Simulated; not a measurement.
Results of a calculation; reference values are marked as such.
Sg, configuration [Rn] 5f14 6d4 7s2 (the NIST ground configuration).

Code: a radial shooting solver on a logarithmic mesh with Libxc functionals. Model: Dirac Kohn-Sham, BP86, spin-unpolarised, spherical densities, point nucleus; open shells fill j = l - 1/2 first.

Energy parts (eV):
part                       energy
total                 -1111095.45
kinetic                1520020.48
electron-nucleus      -3017119.03
Hartree                 403257.53
exchange-correlation    -17254.44

Orbitals (lengths in bohr, moments of r in powers of bohr; r(max) is where P^2 peaks):
orbital	occ.	eigenvalue (eV)	<r>	r(max)	<r^4>	small-component weight
1s1/2	2	-165954.6	0.01081	0.006024	8.677e-08	1.81e-01
2s1/2	2	-32837.34	0.04451	0.03827	0.00001085	4.39e-02
2p1/2	2	-31764.67	0.03519	0.02592	5.905e-06	4.41e-02
2p3/2	4	-23765.82	0.04757	0.03693	0.00001509	3.45e-02
3s1/2	2	-8647.865	0.1172	0.1094	0.0003884	1.53e-02
3p1/2	2	-8168.471	0.1092	0.1004	0.0003210	1.53e-02
3p3/2	4	-6258.110	0.1313	0.1218	0.0006322	1.25e-02
3d3/2	4	-5559.698	0.1122	0.09255	0.0003854	1.24e-02
3d5/2	6	-5212.943	0.1184	0.09794	0.0004607	1.17e-02
4s1/2	2	-2384.169	0.2521	0.2425	0.007415	5.86e-03
4p1/2	2	-2161.264	0.2487	0.2376	0.007308	5.75e-03
4p3/2	4	-1629.327	0.2898	0.2774	0.01318	4.66e-03
4d3/2	4	-1295.559	0.2821	0.2636	0.01280	4.44e-03
4d5/2	6	-1205.294	0.2934	0.2742	0.01483	4.20e-03
4f5/2	6	-765.9743	0.2738	0.2262	0.01285	3.85e-03
4f7/2	8	-740.0754	0.2791	0.2307	0.01378	3.76e-03
5s1/2	2	-577.1458	0.5053	0.4877	0.1138	2.13e-03
5p1/2	2	-482.4894	0.5178	0.4955	0.1285	2.01e-03
5p3/2	4	-337.4664	0.6018	0.5727	0.2344	1.58e-03
5d3/2	4	-203.4644	0.6470	0.5985	0.3352	1.35e-03
5d5/2	6	-182.4880	0.6741	0.6214	0.3958	1.26e-03
5f5/2	6	-30.1929	0.8544	0.6979	1.408	7.99e-04
5f7/2	8	-26.5017	0.8789	0.7125	1.612	7.62e-04
6s1/2	2	-89.5351	1.082	0.9984	2.438	5.57e-04
6p1/2	2	-59.2092	1.184	1.067	3.663	4.62e-04
6p3/2	4	-34.1986	1.452	1.279	8.555	3.06e-04
6d3/2	4	-4.1062	2.287	1.692	81.37	1.23e-04
6d5/2	0	-2.8037	2.544	1.823	134.7	9.95e-05
7s1/2	2	-6.7307	3.022	2.550	170.5	6.52e-05
7p1/2	0	-2.1834	4.073	3.248	669.2	3.33e-05

The highest occupied level is 6d3/2 at -4.106 eV. Summed over all electrons, <r^2> = 84.77 bohr^2, which gives a Langevin (diamagnetic) susceptibility term of -67.1 x 10^-6 cm^3/mol. The density falls to 0.001 e/bohr^3 at r = 4.79 bohr. For comparison, the ionisation energy in NIST's Atomic Spectra Database is 7.8 eV (semi-empirical). In exact Kohn-Sham theory the highest level is minus the ionisation energy, but local and semilocal functionals leave it too shallow, through self-interaction and a potential that decays too fast; potentials with the right tail come closer.

Beside tabulated values, note that spin-unpolarised runs miss the spin-polarisation part of the exchange energy of open shells.

Timing: the run behind this needed 0.26 s of wall time on one thread (processor not recorded).
